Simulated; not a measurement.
System: SnO₂H₃, charge 0, doublet. SnO2H3 (SMILES [OH][SnH2][O], doublet).
B3LYP-D3(BJ)/def2-TZVP minimum from the program:
```
Sn
O 1 1.9716
H 2 0.9631 1 113.73
H 1 1.6982 2 104.16 3 168.19
O 1 2.0020 4 109.92 2 115.86
H 1 1.7083 4 119.37 2 -125.01
```
Charge 0, spin multiplicity 2.

Total energies in def2-SVP, 19 correlated electrons, 11 frozen orbitals. UHF or UKS for unpaired electrons; spin-orbit terms are left out. Cores are frozen in correlated methods (noble-gas shells, and filled d and f shells in the p block). Past Kr the def2 sets carry scalar-relativistic core potentials. Spin-orbit terms, left out, reach several kcal/mol for Br and I, and more for heavier atoms.

| method | program | energy (Eh) | minus CCSDT(Q) (mEh) |
|---|---|---|---|
| HF | unnamed code | -364.64079 | 461.61 |
| MP2 | unnamed code | -365.06061 | 41.80 |
| CCSD | unnamed code | -365.09091 | 11.49 |
| CCSD(T) | unnamed code | -365.10009 | 2.31 |
| CCSDT(Q) | unnamed code | -365.10240 | 0.00 |

Rough core times of the program's runs on a shared machine: CCSD(T) 60 s, CCSDT(Q) 40 min.
